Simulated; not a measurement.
The first iterations of a band of CF3 + H4Si (9 atoms, charge 0, multiplicity 2).

Level of theory: UKS r2SCAN/def2-SVP.

```json
{
  "movable images": "7",
  "climbing image": "yes",
  "spring": "5.0 eV/Å²",
  "optimiser": "quadratic models (default)",
  "start path": "through a guess of the saddle point",
  "force threshold": "0.05 eV/Å",
  "iteration limit": "60",
  "end points": "relaxed"
}
```

Image 0:

```xyz
9
Properties=species:S:1:pos:R:3
Si 0.012 0.015 -0.520
H 0.024 0.032 0.974
H 1.414 0.009 -1.026
H -0.698 1.227 -1.022
H -0.696 -1.211 -0.992
C -0.030 -0.039 3.863
F -0.685 -1.064 4.374
F 1.245 -0.073 4.198
F -0.585 1.104 4.214
```

Image 8:

```xyz
9
Properties=species:S:1:pos:R:3
Si 0.001 0.001 -0.749
H -0.001 -0.001 2.502
H 1.431 0.002 -1.172
H -0.713 1.239 -1.172
H -0.713 -1.236 -1.174
C -0.001 -0.001 3.607
F -0.678 -1.054 4.073
F 1.249 -0.061 4.074
F -0.575 1.111 4.074
```

| iteration | highest image above the first end (eV) | largest band force component (eV/Å) |
| --- | --- | --- |
| 1 | 0.206 | 2.919 |
| 2 | 0.202 | 2.422 |
| 3 | 0.202 | 10.247 |

Question: Does the band converge within its limit, and where does its top end?

Answer: The forces met the threshold. It ended after 11 iterations with the highest image 0.146 eV above the first end. A vibrational analysis at the climbing image gives one clearly imaginary mode, 557i cm⁻¹, and a faint second one (35i cm⁻¹) that may be numerical noise or a soft torsion: probably a first-order saddle point.

Time of the run: 3.7 min on 4 threads of Arm Neoverse V1, with other jobs on the host, peak memory 0.23 GiB.
